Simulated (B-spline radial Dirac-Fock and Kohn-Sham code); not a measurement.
## Atomic SCF run for Ra⁶⁺

ΔSCF core binding energies without Breit or QED terms, calculated with a radial finite-basis atomic code. Keys: rel is the Hamiltonian (dirac, or spin-free x2c and nr, where L3 and M5 stand for the whole 2p and 3d shells), method is hf or an exchange,correlation pair (spin-unpolarised, also for the hole states), nuc the nuclear model, radius_factor scales its radius, rmax is the box in bohr, h the logarithmic mesh step, order the B-spline order, points the quadrature points per cell, c_factor scales the speed of light, and damp, ndamp, maxit and tol steer the iteration. The run stops when the commutator error falls below 10·tol·max(1, Z/10), or the numerical noise floor, and the energy has settled to about 1e-8 Ha; the virial ratio is −V/T.

Input (task.json):

```json
{"items": [{"Z": 88, "q": 6, "cfg": [[1, 0, 2], [2, 0, 2], [2, 1, 6], [3, 0, 2], [3, 1, 6], [3, 2, 10], [4, 0, 2], [4, 1, 6], [4, 2, 10], [4, 3, 14], [5, 0, 2], [5, 1, 6], [5, 2, 10], [6, 0, 2], [6, 1, 2]], "A": 226, "rrms": 5.7211, "do": "settings", "holes": ["K", "L3", "M5"],
  "settings": [{"rel": "dirac", "method": "hf", "nuc": "fermi", "radius_factor": 1.0, "rmax": 45.0, "h": 0.18, "order": 8, "points": 10, "c_factor": 1.0, "maxit": 60, "damp": 0.5, "ndamp": 3, "tol": 1e-08}]}]}
```

Command: `python xray2_run.py task.json out`

Ground-state iterations:

```
iter   energy (Ha)        error
   1   -25011.23637804  1.81e+00
   2   -25019.11440228  2.13e-01
   3   -25020.00205799  6.88e-02
   4   -25020.07710782  2.46e-02
   5   -25020.08881117  5.76e-03
   6   -25020.08951294  1.47e-03
   7   -25020.08956298  2.05e-04
   8   -25020.08956410  3.17e-05
   9   -25020.08956412  1.25e-06
  10   -25020.08956412  1.44e-07
```

The ground state converged in 10 iterations, with total energy -25020.08956 Ha, virial ratio 1.83612 and highest orbital energy -76.28 eV. ΔSCF binding energies: K (1s) 104616.9 eV, L3 (2p3/2) 15571.6 eV, M5 (3d5/2) 3189.0 eV.
